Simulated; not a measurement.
A set of 12 reactions (carbene extrusion), with CCSD(T)/CBS values in kJ/mol:

```tsv
reaction	ΔE
`BCC(C)=O` → `BCC=O` + `[CH2]` (triplet)	463.8
`C[O][Ti]([SH])([Cl])[Cl]` → `[CH2]` (triplet) + `[OH][Ti]([SH])([Cl])[Cl]`	405.6
`CN(C)P` → `[CH2]` (triplet) + `CNP`	416.4
`FCC=[Se]` → `C=[Se]` + `[CH]F`	378.8
`C[O][SnH2][S]C` → `[CH2]` (triplet) + `C[O][SnH2][SH]`	421.8
`[CH3][Ge]([OH])([OH])[GeH3]` → `[CH2]` (triplet) + `[OH][GeH]([OH])[GeH3]`	483.6
`C[SiH2][SnH2][CH3]` → `[CH3][SnH2][SiH3]` + `[CH2]` (triplet)	474.3
`CC(F)[SiH2]F` → `C[SiH2]F` + `[CH]F`	342.5
`C=C(Cl)CC` → `C=C(C)Cl` + `[CH2]` (triplet)	436.2
`C[C](=O)[GaH2]` → `O=[CH][GaH2]` + `[CH2]` (triplet)	477.3
`CNC=[Se]` → `NC=[Se]` + `[CH2]` (triplet)	422.5
`CCCCC(=O)O` → `[CH2]` (triplet) + `CCCC(=O)O`	439.1
```

Program: an electronic-structure code. Geometries: PBE0-D4/def2-TZVP. ΔE: electronic, gas phase. CBS: MP2 limit from def2 TZ/QZ plus the TZ coupled-cluster correction, frozen cores. This one scheme is used for every species. Functionals use def2-TZVPP. B3LYP here is the variant with VWN-RPA as its local correlation; programs differ in this. Triplets are unrestricted, without spin–orbit coupling. Elements past krypton have def2 core potentials. For Ga, Ge, Se, Sn, Ti outer-core shells are correlated without core-valence functions, which leaves a few kJ/mol of doubt a bond. Scalar relativity is left out up to krypton. Each species was taken in one conformer, which may not be the lowest.

Q: Give the mean, mean absolute and largest difference (level minus CCSD(T)/CBS, kJ/mol) for: r2SCAN-D4, ωB97X-V, ωB97M-V, B2PLYP, PBE, r2SCAN, PBE0, B3LYP, SCS-MP2/def2-TZVPP, CCSD/def2-TZVPP, CCSD(T)/def2-TZVPP, SCS-MP2/def2-QZVPP, HF/CBS(def2), MP2/CBS(def2). (An estimate is asked.)

A: Computed: 
```
             level    mean  mean absolute  largest
         r2SCAN-D4   -14.4           22.8     29.8
           ωB97X-V     9.2            9.2     11.6
           ωB97M-V     1.0            1.4      3.3
            B2PLYP    -8.6            8.9    -12.7
               PBE     1.7            4.2     17.7
            r2SCAN   -16.3           24.1     28.2
              PBE0    -4.0           11.1     25.5
             B3LYP   -16.9           16.9    -22.8
SCS-MP2/def2-TZVPP     2.1            2.4      7.7
   CCSD/def2-TZVPP   -21.3           21.3    -26.6
CCSD(T)/def2-TZVPP   -10.7           10.7    -14.0
SCS-MP2/def2-QZVPP     9.2            9.2     13.1
      HF/CBS(def2)  -133.2          133.2   -159.4
     MP2/CBS(def2)    16.4           16.4     31.5
```

The largest T1 diagnostic in the set is 0.026, for `[OH][Ti]([SH])([Cl])[Cl]` (customary mark 0.02).

CCSD(T)/CBS is a level of theory with its own doubt, and the functionals carry their triple-zeta basis error, so these figures describe this set and don't rank the functionals.

Wall-clock times of runs on species here (3 to 17 atoms): PBE0-D4/def2-TZVPP single point (26 runs), 0.5 to 13 s each on 2 to 4 threads, plus one NVIDIA H100 GPU for 6 of the runs; wB97X-V/def2-TZVPP single point (26 runs), 0.96 to 15 s each on 2 to 4 threads, plus one NVIDIA H100 GPU for 6 of the runs; CCSD(T)/def2-QZVPP single point (3 runs), 5.5 to 33 s each on 2 to 4 threads; wB97M-V/def2-TZVPP single point (26 runs), 1.6 to 21 s each on 2 to 4 threads, plus one NVIDIA H100 GPU for 6 of the runs; PBE0-D4/def2-TZVP relaxation (26 runs), 2.4 s to 1.7 min each on 2 to 4 threads, plus one NVIDIA H100 GPU for 8 of the runs; PBE0-D4/def2-TZVP vibrational analysis (16 runs), 1.9 s to 2.9 min each on 2 to 4 threads. They ran on various AMD EPYC, Arm Neoverse and Intel Xeon processors (where recorded). Some hosts and some GPUs were shared, and the program was a development build.
